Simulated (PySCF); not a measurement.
Species: cyclo-(Cl2SnNMe)2, C₂H₆Cl₄N₂Sn₂.
Bonds: Sn1–Cl2, Sn1–Cl3, Sn1–N4, Sn1–N9, N4–C5, N4–Sn6, Sn6–Cl7, Sn6–Cl8, Sn6–N9, N9–C10. Hydrogens: H11, H12, H13 on C5; H14, H15, H16 on C10.

Computed by this run: PySCF 2.14.0, PBE0-D3(BJ)/def2-SVP geometry optimisation, gas phase, def2 core potentials past Kr; density fitting, grid level 1; the optimiser is geomeTRIC in internal coordinates, started from a GFN2-xTB structure with every atom displaced at random (about 0.03 Å).

Step 0: E = -66867.9159 eV
```
atom  x, y, z in Å  |  force x, y, z in eV/Å
Sn1     0.1846    0.3448    1.5282   -1.585   1.919  -2.256
Cl2     1.4041   -1.1730    2.6557    0.804  -1.000   0.854
Cl3    -0.6575    2.1014    2.8517    0.217  -0.359   0.138
N4     -1.4338   -0.2991    0.3369    0.379  -0.948  -0.326
C5     -2.0867   -1.6311    0.5197   -1.157   2.118   0.672
Sn6    -0.5259    0.2306   -1.4831    1.515  -0.351   2.536
Cl7    -1.7381    1.7290   -2.6343   -0.803   0.839  -0.968
Cl8     0.2894   -1.5211   -2.8506   -0.145   0.267   0.092
N9      0.9429    1.2752   -0.2299   -1.860  -1.574   0.122
C10     2.3368    1.1683   -0.5482   -1.217   1.175  -1.130
H11    -1.3842   -2.4379    0.4753    0.470  -1.086  -0.470
H12    -2.4886   -1.6477    1.5765   -0.012  -0.055  -0.876
H13    -2.9664   -1.7335   -0.2027    1.076  -0.108   0.809
H14     2.4682    1.6308   -1.5393    0.428   0.026   0.007
H15     2.8720    1.7284    0.1711    1.113   1.046   0.973
H16     2.7491    0.2008   -0.5607    0.777  -1.910  -0.176
```

Step 1: E = -66868.5253 eV
```
atom  x, y, z in Å  |  force x, y, z in eV/Å
Sn1     0.1495    0.3621    1.4827   -0.213   0.562   0.176
Cl2     1.4185   -1.1807    2.7110   -0.058   0.128  -0.079
Cl3    -0.6585    2.0500    2.8769    0.153  -0.138   0.229
N4     -1.4170   -0.2989    0.3402    0.061  -0.852  -0.075
C5     -2.0665   -1.5989    0.5309    0.024   0.606   0.297
Sn6    -0.5096    0.2423   -1.4154   -0.049   0.509   0.007
Cl7    -1.7736    1.7392   -2.6874    0.058  -0.237  -0.061
Cl8     0.3161   -1.4817   -2.7689   -0.043   0.055  -0.044
N9      0.8827    1.2365   -0.2370    0.367  -0.715  -0.170
C10     2.3050    1.1643   -0.5690   -0.033   0.355   0.010
H11    -1.3932   -2.4674    0.4418   -0.025  -0.067  -0.137
H12    -2.5134   -1.6373    1.5389   -0.042  -0.010  -0.034
H13    -2.8943   -1.6945   -0.1815   -0.109  -0.167  -0.116
H14     2.4847    1.6243   -1.5556   -0.011   0.007   0.020
H15     2.8911    1.7567    0.1554   -0.029  -0.013  -0.021
H16     2.7441    0.1502   -0.5967   -0.050  -0.023  -0.001
```

Step 2: E = -66868.5994 eV
```
atom  x, y, z in Å  |  force x, y, z in eV/Å
Sn1     0.1583    0.3615    1.4873   -0.316   0.321   0.077
Cl2     1.4352   -1.1546    2.7377   -0.024   0.095  -0.103
Cl3    -0.5995    2.0037    2.9568    0.105  -0.103   0.121
N4     -1.4149   -0.3245    0.3403    0.424  -0.304  -0.062
C5     -2.1018   -1.5922    0.5333    0.024   0.172   0.051
Sn6    -0.4954    0.2323   -1.4115   -0.214   0.314  -0.016
Cl7    -1.7667    1.6753   -2.7353    0.062  -0.195   0.010
Cl8     0.3309   -1.4834   -2.7670    0.000  -0.011  -0.074
N9      0.8952    1.2136   -0.2434    0.297  -0.544  -0.034
C10     2.3174    1.1903   -0.5793    0.047   0.172   0.119
H11    -1.4607   -2.4884    0.4296   -0.044   0.047  -0.006
H12    -2.5629   -1.6229    1.5318   -0.020  -0.001   0.078
H13    -2.9271   -1.6829   -0.1858   -0.100  -0.031  -0.094
H14     2.4865    1.6627   -1.5614   -0.054   0.009   0.001
H15     2.8919    1.7945    0.1495   -0.103  -0.091  -0.077
H16     2.7791    0.1811   -0.6164   -0.083   0.150   0.010
```

Problem. Estimate the geometry and energy of step 3. (The exact step hangs on the optimiser's Hessian estimate; all steps are aligned on step 2, rigid shifts and turns removed.)

Solution. E = -66868.6655 eV, largest force 0.646 eV/Å
```
atom  x, y, z in Å  |  force x, y, z in eV/Å
Sn1     0.1754    0.3386    1.4826   -0.215   0.051   0.159
Cl2     1.4816   -1.1302    2.7443    0.056  -0.067  -0.093
Cl3    -0.4829    1.8826    3.0848   -0.090   0.124   0.008
N4     -1.3764   -0.3686    0.3308    0.610   0.201  -0.069
C5     -2.1567   -1.5572    0.5372   -0.390  -0.346  -0.164
Sn6    -0.4671    0.1891   -1.4159   -0.138  -0.051  -0.199
Cl7    -1.7544    1.5138   -2.8240   -0.003   0.039   0.034
Cl8     0.3643   -1.5188   -2.7833    0.016  -0.017  -0.016
N9      0.9147    1.1473   -0.2512    0.104  -0.264   0.048
C10     2.3271    1.2432   -0.5800    0.091   0.082   0.095
H11    -1.6032   -2.5120    0.4270    0.033   0.119   0.135
H12    -2.6352   -1.5424    1.5285    0.029  -0.038   0.079
H13    -2.9851   -1.6077   -0.1934    0.018   0.091   0.057
H14     2.4581    1.7521   -1.5487   -0.006   0.002  -0.013
H15     2.8509    1.8686    0.1673   -0.050  -0.094  -0.075
H16     2.8548    0.2677   -0.6397   -0.065   0.168   0.013
```

The energy changes by -0.0661 eV. The first-order estimate −F·Δx gives -0.1434 eV and the mean of the old and new forces, exact on a quadratic surface, -0.0743 eV. The step makes an angle of 72° with the force vector and moves no atom by more than 0.211 Å.

What follows is the cost of the whole optimisation. Time: 20 min wall; peak memory 1.3 GiB. Hardware: one thread of an AMD EPYC, on a shared host.
